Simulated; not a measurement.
Values are calculated unless marked as measured or tabulated.
Neutral cerium, 58 electrons, occupied as [Xe] 4f1 5d1 6s2.

Code: a radial shooting solver on a logarithmic mesh with Libxc functionals. Model: scalar-relativistic Kohn-Sham, PBEsol, spin-unpolarised, spherical densities, finite nucleus; Fermi nuclear charge, rms radius 4.8771 fm.

Energy parts (hartree):
| part | energy |
|---|---|
| total | -8856.6797 |
| kinetic | 9385.6690 |
| electron-nucleus | -21456.3218 |
| Hartree | 3419.7819 |
| exchange-correlation | -205.8089 |

Orbitals (lengths in bohr, moments of r in powers of bohr; r(90%) holds 90 % of the orbital's charge):
orbital  occ.  eigenvalue (hartree)      <r^4>  r(90%)
1s          2             -1479.091  1.778e-06  0.0443
2s          2             -236.8420  0.0002934   0.163
2p          6             -212.1628  0.0002147   0.150
3s          2             -50.99262    0.01193   0.409
3p          6             -43.14247    0.01246   0.415
3d         10             -31.97892    0.01035   0.397
4s          2             -10.31072     0.3057   0.916
4p          6              -7.74729     0.4012   0.982
4d         10              -4.05711     0.6727    1.12
4f          1              -0.19934      8.001    1.91
5s          2              -1.49234      9.832    2.18
5p          6              -0.85353      19.02    2.57
5d          1              -0.11295      223.3    4.73
6s          2              -0.13855      692.9    6.33

The highest occupied level is 5d at -3.074 eV. Summed over all electrons, <r^2> = 92.68 bohr^2, which gives a Langevin (diamagnetic) susceptibility term of -73.4 x 10^-6 cm^3/mol.

Time and hardware: the calculation behind this needed 0.13 s of wall time on one thread (processor not recorded).
